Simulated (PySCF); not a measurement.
Molecule: SMILES Br[Si](Cl)(Cl)Cl, BrCl3Si.

Molfile (atoms numbered from 1):
```
BrCl3Si
     RDKit          3D

  5  4  0  0  0  0  0  0  0  0999 V2000
   -0.8604   -1.5858   -1.0009 Cl  0  0  0  0  0  0  0  0  0  0  0  0
   -0.0068   -0.0175   -0.0213 Si  0  0  0  0  0  4  0  0  0  0  0  0
   -0.8047    0.1074    1.8495 Cl  0  0  0  0  0  0  0  0  0  0  0  0
   -0.3968    1.6994   -1.0454 Cl  0  0  0  0  0  0  0  0  0  0  0  0
    2.1609   -0.3082    0.1216 Br  0  0  0  0  0  0  0  0  0  0  0  0
  1  2  1  0
  2  3  1  0
  2  4  1  0
  2  5  1  0
M  END
```

Geometry PBE0-D3(BJ)/def2-SVP throughout; GIAO in PySCF, gas phase, one conformer, non-relativistic; equivalent atoms averaged; functional PBE0.

Q: How do the shifts δ (against HCl, TMS, HBr at the same level) depend on the basis set? (ppm; last column core-seconds on shared hosts with different chips, so compare them loosely)

A: 
```csv
basis set,functions,Cl1/Cl3/Cl4,Si2,Br5,core-s
STO-3G,54,-49.9,28.7,-44.0,3
pcSseg-0,77,208.7,116.4,361.0,4.9
6-31G,79,188.2,115.7,322.9,6.5
cc-pVDZ,99,191.2,33.5,338.1,8.1
6-31G*,104,173.2,56.9,276.5,8.8
def2-SVP,104,191.9,39.5,328.1,7.3
pcSseg-1,137,214.4,30.4,373.4,9.1
aug-cc-pVDZ,144,208.6,16.7,378.0,13
cc-pVTZ,179,204.9,18.7,358.9,19
def2-TZVP,196,210.6,16.9,373.4,19
pcSseg-2,235,207.4,20.4,372.9,41
```

Q: Which nucleus moves most, in ppm?

A: Br5 (bromine bonded to Si): from -44.0 ppm with STO-3G to 378.0 ppm with aug-cc-pVDZ. The smallest spread is 99.7 ppm, at Si2.

Q: Taking the largest basis, pcSseg-2 (235 functions), as the yardstick, rank the others by their worst heavy-atom deviation.

A: def2-TZVP 3.5 ppm (196 functions), aug-cc-pVDZ 5.1 ppm (144 functions), pcSseg-1 10.0 ppm (137 functions), cc-pVTZ 14.0 ppm (179 functions), cc-pVDZ 34.8 ppm (99 functions), def2-SVP 44.9 ppm (104 functions), 6-31G 95.3 ppm (79 functions), pcSseg-0 96.0 ppm (77 functions), 6-31G* 96.4 ppm (104 functions), STO-3G 416.9 ppm (54 functions).

Relativistic effects, spin–orbit coupling among them, are left out; they matter for Br and for the light atoms bonded to it.

A small basis that lands close on one nucleus may do so by chance; judge by the trend and by all nuclei.

Hardware used for the timed runs behind this: one thread of various AMD EPYC, Arm Neoverse and Intel Xeon processors. The machines were shared with other jobs.
